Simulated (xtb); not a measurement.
xtb input (GFN2-xTB):

```bash
xtb mol.xyz --gfn 2 --ohess tight --chrg 1 --uhf 0
```
mol.xyz:
```
20

C     -0.15517902    -1.56044405     0.22991180
C      0.78762231    -1.04535919    -0.77298896
C      1.72191295     0.06599756    -0.20260245
C      1.04323805     1.46858953    -0.04008345
S     -0.34115158     1.52888874     1.06821451
C     -1.59279051     0.68570746     0.08464601
C     -1.52268121    -0.88193302     0.23136974
H      0.20604407    -1.52280306     1.22993873
H     -0.34145560    -2.62415225     0.03930552
H      0.33535321    -0.68347139    -1.66861972
H      1.46816274    -1.85959592    -1.04804308
H      2.56766315     0.20533486    -0.85990690
H      2.11243552    -0.22592441     0.78067686
H      1.81950467     2.14608785     0.30127004
H      0.73873424     1.80286017    -1.05366375
H     -2.52236018     1.02940482     0.31152343
H     -1.42156257     0.95118423    -0.95492854
H     -2.11834715    -1.25450089    -0.57779348
H     -2.11651211    -1.12749186     1.14250021
H     -0.62891799     2.71918258     1.73279750
```

End of the output:

```
optimized geometry written to: xtbopt.xyz

           -------------------------------------------------
          | TOTAL ENERGY              -22.285263458704 Eh   |
          | TOTAL ENTHALPY            -22.099554521736 Eh   |
          | TOTAL FREE ENERGY         -22.139515206872 Eh   |
          | GRADIENT NORM               0.000189296203 Eh/α |
          | HOMO-LUMO GAP               4.484833706902 eV   |
           -------------------------------------------------

------------------------------------------------------------------------
------------------------------------------------------------------------
 total:
 SCF:
 ANC optimizer:
 analytical hessian:
```
